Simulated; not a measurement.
CH2BN2, SMILES `N#C[B-]N` (excited triplet) (charge -1, multiplicity 3). This triplet is an excited state, 0.85 eV above the relaxed singlet at the level B3LYP/aug-cc-pVTZ.

Cartesian coordinates (Å):
```xyz
6

N      2.5663    -0.4925    -0.1804
C      1.4846    -0.0438    -0.0314
B      0.1696     0.6006     0.2092
N     -1.2162     0.2661    -0.1563
H     -1.4177     0.2538    -1.1505
H     -1.5866    -0.5842     0.2547
```
Charge -1, spin multiplicity 3.

**Question.** Give the natural occupations of the active orbitals, the CASSCF energy and the corrected energy for the program with frozen-core SC-NEVPT2@CASSCF(6e,6o)/aug-cc-pVTZ // PBE0-D3(BJ)/def2-TZVPD.

**Answer.** 
- natural occupations = 1.94, 1.94, 1.00, 1.00, 0.06, 0.05
- CASSCF energy = -172.7124 Ha
- corrected energy = -173.2772 Ha
